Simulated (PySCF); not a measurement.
Species: C₂H₈SeSi.
Bonds: C1–C2, C2–Se3, Se3–Si4. Hydrogens: H5, H6, H7 on C1; H8, H9 on C2; H10, H11, H12 on Si4.

A PySCF run (density fitting, gas phase, GFN2-xTB geometry) gave HOMO -7.41 eV, LUMO 1.50 eV, dipole 1.70 D and E = -2758.781 Eh.

**Question.** Which of these levels was it?
A. PBE0/def2-SVPD
B. CAM-B3LYP/def2-SVPD
C. CAM-B3LYP/cc-pVTZ
D. PBE0/pcSseg-1
E. CAM-B3LYP/3-21G

**Answer.** E. It is CAM-B3LYP/3-21G. All candidates on this geometry:

```
                                                    level and settings                    kind  basis functions  SCF cycles      E (Eh)  HOMO (eV)  LUMO (eV)  dipole (D)
                             PBE0/def2-SVPD, energy threshold 1e-08 Eh           global hybrid              169           9  -2771.1433      -6.46      -0.11        1.61
                                                         PBE0/pcSseg-1           global hybrid              139          11  -2771.3000      -6.46       0.14        1.62
                                                   CAM-B3LYP/def2-SVPD  range-separated hybrid              169          10  -2771.7219      -7.71       0.75        1.59
CAM-B3LYP/cc-pVTZ, start guess sap, fitting basis def2-universal-jkfit  range-separated hybrid              249          16  -2772.2482      -7.73       1.08        1.57
                                                       CAM-B3LYP/3-21G  range-separated hybrid               69          10  -2758.7808      -7.41       1.50        1.70
```

The nearest other candidate, by the summed differences of HOMO and LUMO, is CAM-B3LYP/cc-pVTZ: its HOMO differs by -0.32 eV and its LUMO by -0.42 eV. Cycle counts include a coarse-grid stage where the run had one.

Shape of the structure used: `[CH3:1][CH2:2][Se:3][SiH3:4]`: C1–C2–Se3–Si4 -66°.

Wall time of the runs with 12 atoms in the input: CAM-B3LYP/3-21G NMR shielding, 5.6 s; PBE0/def2-SVPD indirect spin-spin coupling, 24 s; PBE0/pcSseg-1 NMR shielding, 24 s; TDDFT CAM-B3LYP/def2-SVPD, 33 s; CAM-B3LYP/cc-pVTZ NMR shielding, 46 s. They ran on one thread of AMD EPYC 7R43 or Arm Neoverse V1. The times give a sense of scale, and aren't a controlled comparison. The hosts were shared with other jobs.
